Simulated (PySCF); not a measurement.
Members of one series of related molecules.

All values: PBE0/pcSseg-1 (PySCF) at GFN2-xTB geometries, gas phase, one conformer each.

**Question.** Rank by the lowest IAO charge on any atom, lowest value first.
A. `O=CC([SiH3])([SiH3])[SiH2]O[SiH3]`
B. `O=CC([SiH3])([SiH3])[SiH2]C[SiH3]`
C. `O=CC([SiH3])([SiH3])[SiH2]N[SiH3]`
D. `O=CC([SiH3])([SiH3])[SiH2]C(F)(F)F`

**Answer.** C (-0.940 e), A (-0.885 e), B (-0.822 e), D (-0.794 e).

**Question.** Rank by HOMO energy, lowest first.
A. `O=CC([SiH3])([SiH3])[SiH2]C[SiH3]`
B. `O=CC([SiH3])([SiH3])[SiH2]C(F)(F)F`
C. `CC(=O)[SiH2]C([SiH3])([SiH3])C=O`
D. `CS[SiH2]C([SiH3])([SiH3])C=O`

**Answer.** B (-8.13 eV), A (-7.73 eV), C (-7.22 eV), D (-7.08 eV).

**Question.** Rank by HOMO–LUMO gap, lowest first.
A. `[SiH3]C([SiH3])(C=O)[SiH2]C[SiH3]`
B. `CS[SiH2]C([SiH3])([SiH3])C=O`
C. `[SiH2](C([SiH3])([SiH3])C=O)C(C)=O`
D. `O=CC([SiH3])([SiH3])[SiH2]N[SiH3]`

**Answer.** B (5.70 eV), C (5.95 eV), D (6.37 eV), A (6.51 eV).

All values together:

```tsv
SMILES	change	formula	μ (D)	HOMO (eV)	LUMO (eV)	lowest IAO charge (e)	highest IAO charge (e)	lowest Hirshfeld charge (e)	highest Hirshfeld charge (e)
O=CC([SiH3])([SiH3])[SiH3]	parent	C2H10OSi3	2.46	-7.80	-1.24	-0.797 (C)	+0.601 (Si)	-0.233 (C)	+0.317 (Si)
C=C[SiH2]C([SiH3])([SiH3])C=O	H on Si replaced by vinyl	C4H12OSi3	2.62	-7.66	-1.17	-0.798 (C)	+0.756 (Si)	-0.235 (C)	+0.316 (Si)
CO[SiH2]C([SiH3])([SiH3])C=O	H on Si replaced by OCH3	C3H12O2Si3	2.15	-7.72	-1.13	-0.810 (C)	+0.991 (Si)	-0.237 (C)	+0.362 (Si)
O=CC([SiH3])([SiH3])[SiH2]C[SiH3]	H on Si replaced by CH2SiH3	C3H14OSi4	2.76	-7.73	-1.23	-0.822 (C)	+0.756 (Si)	-0.245 (C)	+0.338 (Si)
O=CC([SiH3])([SiH3])[SiH2]N[SiH3]	H on Si replaced by NHSiH3	C2H13NOSi4	2.48	-7.68	-1.31	-0.940 (N)	+0.900 (Si)	-0.326 (N)	+0.368 (Si)
C#C[SiH2]C([SiH3])([SiH3])C=O	H on Si replaced by ethynyl	C4H10OSi3	2.66	-7.82	-1.28	-0.796 (C)	+0.771 (Si)	-0.233 (C)	+0.333 (Si)
O=CC([SiH3])([SiH3])[SiH2]C(F)(F)F	H on Si replaced by CF3	C3H9F3OSi3	4.35	-8.13	-1.60	-0.794 (C)	+0.725 (Si)	-0.234 (C)	+0.322 (Si)
O=CC([SiH3])([SiH3])[SiH2]O[SiH3]	H on Si replaced by OSiH3	C2H12O2Si4	1.83	-7.82	-1.23	-0.885 (O)	+1.022 (Si)	-0.299 (O)	+0.401 (Si)
O=CC([SiH3])([SiH3])[SiH2]C1CC1	H on Si replaced by cPr	C5H14OSi3	2.00	-7.66	-1.18	-0.797 (C)	+0.754 (Si)	-0.235 (C)	+0.315 (Si)
CS[SiH2]C([SiH3])([SiH3])C=O	H on Si replaced by SCH3	C3H12OSSi3	2.92	-7.08	-1.39	-0.798 (C)	+0.686 (Si)	-0.235 (C)	+0.314 (Si)
CC(=O)[SiH2]C([SiH3])([SiH3])C=O	H on Si replaced by COCH3	C4H12O2Si3	1.81	-7.22	-1.27	-0.785 (C)	+0.693 (Si)	-0.234 (C)	+0.311 (Si)
O=CC([SiH3])([SiH3])[SiH2]C(F)F	H on Si replaced by CHF2	C3H10F2OSi3	3.71	-8.02	-1.55	-0.800 (C)	+0.748 (Si)	-0.235 (C)	+0.320 (Si)
```

Conformers: `[CH2:1]=[CH:2][SiH2:3][C:4]([SiH3:5])([SiH3:6])[CH:7]=[O:8]` with C1–C2–Si3–C4 125°, C2–Si3–C4–Si5 62°, Si3–C4–C7–O8 1°; `[CH3:1][O:2][SiH2:3][C:4]([SiH3:5])([SiH3:6])[CH:7]=[O:8]` with C1–O2–Si3–C4 -179°, O2–Si3–C4–Si5 64°, Si3–C4–C7–O8 0°; `[O:1]=[CH:2][C:3]([SiH3:4])([SiH3:5])[SiH2:6][CH2:7][SiH3:8]` with O1–C2–C3–Si4 -2°, C2–C3–Si6–C7 67°, C3–Si6–C7–Si8 178°; `[O:1]=[CH:2][C:3]([SiH3:4])([SiH3:5])[SiH2:6][NH:7][SiH3:8]` with O1–C2–C3–Si4 126°, C2–C3–Si6–N7 178°, C3–Si6–N7–Si8 178°; `[CH:1]#[C:2][SiH2:3][C:4]([SiH3:5])([SiH3:6])[CH:7]=[O:8]` with C2–Si3–C4–Si5 63°, Si3–C4–C7–O8 0°; `[O:1]=[CH:2][C:3]([SiH3:4])([SiH3:5])[SiH2:6][C:7]([F:8])([F:9])[F:10]` with O1–C2–C3–Si4 113°, C2–C3–Si6–C7 -73°; `[O:1]=[CH:2][C:3]([SiH3:4])([SiH3:5])[SiH2:6][O:7][SiH3:8]` with O1–C2–C3–Si4 128°, C2–C3–Si6–O7 52°, C3–Si6–O7–Si8 1°; `[O:1]=[CH:2][C:3]([SiH3:4])([SiH3:5])[SiH2:6][CH:7]1[CH2:8][CH2:9]1` with O1–C2–C3–Si4 121°, C2–C3–Si6–C7 68°, C3–Si6–C7–C8 161°; `[CH3:1][S:2][SiH2:3][C:4]([SiH3:5])([SiH3:6])[CH:7]=[O:8]` with C1–S2–Si3–C4 179°, S2–Si3–C4–Si5 70°, Si3–C4–C7–O8 -119°; `[CH3:1][C:2](=[O:3])[SiH2:4][C:5]([SiH3:6])([SiH3:7])[CH:8]=[O:9]` with C1–C2–Si4–C5 146°, C2–Si4–C5–Si6 40°, Si4–C5–C8–O9 7°; `[O:1]=[CH:2][C:3]([SiH3:4])([SiH3:5])[SiH2:6][CH:7]([F:8])[F:9]` with O1–C2–C3–Si4 122°, C2–C3–Si6–C7 179°, C3–Si6–C7–F8 175°.

**Question.** Give the shifts from the parent, `O=CC([SiH3])([SiH3])[SiH3]`.

**Answer.** 
| SMILES | change in μ (D) | change in HOMO (eV) | change in LUMO (eV) |
| --- | --- | --- | --- |
| C=C[SiH2]C([SiH3])([SiH3])C=O | +0.16 | +0.14 | +0.07 |
| CO[SiH2]C([SiH3])([SiH3])C=O | -0.31 | +0.08 | +0.11 |
| O=CC([SiH3])([SiH3])[SiH2]C[SiH3] | +0.30 | +0.07 | +0.01 |
| O=CC([SiH3])([SiH3])[SiH2]N[SiH3] | +0.02 | +0.12 | -0.07 |
| C#C[SiH2]C([SiH3])([SiH3])C=O | +0.20 | -0.02 | -0.04 |
| O=CC([SiH3])([SiH3])[SiH2]C(F)(F)F | +1.89 | -0.33 | -0.36 |
| O=CC([SiH3])([SiH3])[SiH2]O[SiH3] | -0.63 | -0.02 | +0.01 |
| O=CC([SiH3])([SiH3])[SiH2]C1CC1 | -0.46 | +0.14 | +0.06 |
| CS[SiH2]C([SiH3])([SiH3])C=O | +0.46 | +0.72 | -0.15 |
| CC(=O)[SiH2]C([SiH3])([SiH3])C=O | -0.65 | +0.58 | -0.03 |
| O=CC([SiH3])([SiH3])[SiH2]C(F)F | +1.25 | -0.22 | -0.31 |

Run times: 12 timed runs behind this (PBE0/pcSseg-1 NMR shielding; inputs of 16 to 23 atoms) took 30 s to 3.1 min of wall time each (median 1.7 min), on one thread of various Arm Neoverse and Intel Xeon processors. The hosts were shared with other jobs.
